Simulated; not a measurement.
Species: Ac. Configuration: [Rn] 6d1 7s2 (the NIST ground configuration).

All-electron calculation, scalar-relativistic Kohn-Sham, PBE, spin-polarised, spherical densities, point nucleus; open shells are filled with parallel spins first (spin-orbit coupling, left out, can overturn this in heavy ions). Program: a radial shooting solver on a logarithmic mesh with Libxc functionals.

Energy parts (hartree):
part                       energy
total                 -25703.8815
kinetic                29867.7140
electron-nucleus      -64762.4578
Hartree                 9635.6579
exchange-correlation    -444.7957

Orbitals (lengths in bohr, moments of r in powers of bohr; <r^-3> diverges for s and p1/2):
| orbital | occ. | eigenvalue (hartree) | <r^-3> | <r> |
|---|---|---|---|---|
| 1s up | 1 | -3936.759 | - | 0.01431 |
| 1s down | 1 | -3936.759 | - | 0.01431 |
| 2s up | 1 | -726.7456 | - | 0.06016 |
| 2s down | 1 | -726.7452 | - | 0.06016 |
| 2p up | 3 | -609.9617 | 41340 | 0.05562 |
| 2p down | 3 | -609.9614 | 41340 | 0.05562 |
| 3s up | 1 | -181.2257 | - | 0.1552 |
| 3s down | 1 | -181.2256 | - | 0.1552 |
| 3p up | 3 | -148.5371 | 9898 | 0.1588 |
| 3p down | 3 | -148.5370 | 9898 | 0.1588 |
| 3d up | 5 | -118.8098 | 1131 | 0.1442 |
| 3d down | 5 | -118.8095 | 1131 | 0.1442 |
| 4s up | 1 | -45.03007 | - | 0.3376 |
| 4s down | 1 | -45.02977 | - | 0.3376 |
| 4p up | 3 | -34.34395 | 2553 | 0.3625 |
| 4p down | 3 | -34.34368 | 2553 | 0.3625 |
| 4d up | 5 | -23.12314 | 263.7 | 0.3773 |
| 4d down | 5 | -23.12281 | 263.7 | 0.3773 |
| 4f up | 7 | -11.05157 | 57.67 | 0.3787 |
| 4f down | 7 | -11.05120 | 57.67 | 0.3787 |
| 5s up | 1 | -9.65638 | - | 0.7139 |
| 5s down | 1 | -9.65523 | - | 0.7140 |
| 5p up | 3 | -6.43522 | 571.3 | 0.8047 |
| 5p down | 3 | -6.43416 | 571.2 | 0.8047 |
| 5d up | 5 | -2.94380 | 46.52 | 0.9607 |
| 5d down | 5 | -2.94289 | 46.52 | 0.9606 |
| 6s up | 1 | -1.49293 | - | 1.602 |
| 6s down | 1 | -1.48751 | - | 1.597 |
| 6p up | 3 | -0.74356 | 87.80 | 1.980 |
| 6p down | 3 | -0.73267 | 89.06 | 1.971 |
| 6d up | 1 | -0.08969 | 2.882 | 3.524 |
| 6d down | 0 | -0.07369 | 2.830 | 3.600 |
| 7s up | 1 | -0.15112 | - | 4.305 |
| 7s down | 1 | -0.13683 | - | 4.378 |

The highest occupied level is 6d up at -2.441 eV. Spin moment in Bohr magnetons: 1. Summed over all electrons, <r^2> = 111.1 bohr^2, which gives a Langevin (diamagnetic) susceptibility term of -88 x 10^-6 cm^3/mol.

The calculation behind this took 0.35 s on one thread (processor not recorded).
